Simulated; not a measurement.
Abstraction of H: GeH3(SnH3) + B(CH2)(CH3)F → GeH3(SnH2) + B(CH3)2F

Gas-phase species: GeH3(SnH3), singlet; B(CH2)(CH3)F, doublet; GeH3(SnH2), doublet; B(CH3)2F, singlet. A radical takes H: the energy is the difference in strength between the Sn–H bond broken and the C–H bond made.

Shapes, held fixed at every level: PBE0-D4/def2-TZVP. Flexible molecules stand in one conformer, not always the lowest. Programs: an electronic-structure code. The zero-point and thermal change to 298 K, harmonic and unscaled (PBE0-D4/def2-TZVP), is +12.0 kJ/mol.

```
                level                   kind  ΔH(298 K) (kJ/mol)  less CCSD(T)/def2-TZVPP
       MP2/def2-TZVPP    perturbation theory              -100.8                     -9.9
        HF/def2-TZVPP           Hartree–Fock               -65.6                    +25.3
 r2SCAN-D4/def2-TZVPP               meta-GGA               -91.4                     -0.5
  B3LYP-D4/def2-TZVPP          global hybrid               -93.8                     -2.9
  BHLYP-D4/def2-TZVPP          global hybrid               -86.5                     +4.4
r2SCAN0-D4/def2-TZVPP          global hybrid               -90.4                     +0.5
    B2PLYP/def2-TZVPP          double hybrid               -94.3                     -3.4
   CCSD(T)/def2-TZVPP  coupled cluster or CI               -90.9                      0.0
```

The highest level, CCSD(T)/def2-TZVPP, gives ΔH(298 K) = -90.9 kJ/mol; the levels span -100.8 to -65.6. The column of differences is taken from that level and isn't an error. No measured value is set beside it here. Open shells run unrestricted. For atoms past krypton def2 sets carry core potentials with scalar relativity. Relativity is left out for Ge. Outer-core shells of Ge, Sn are correlated, in sets that cover them unevenly.

Time and hardware: 28 timed runs behind this (inputs of 7 to 10 atoms) took 1.4 s to 1.9 min of wall time each (median 3.6 s), on 2 to 4 threads of AMD EPYC 7R13 or Arm Neoverse V2 (where recorded), plus one NVIDIA H100 GPU for one of the runs. Of these: BHLYP-D4/def2-TZVPP single point (4 runs), 1.4 to 5.5 s each on 2 to 4 threads; PBE0-D4/def2-TZVP vibrational analysis (4 runs), 51 s to 1.9 min each on 2 to 4 threads. The times give a sense of scale, and aren't a controlled comparison. Some hosts and some GPUs were shared with other jobs. The program was a development build.
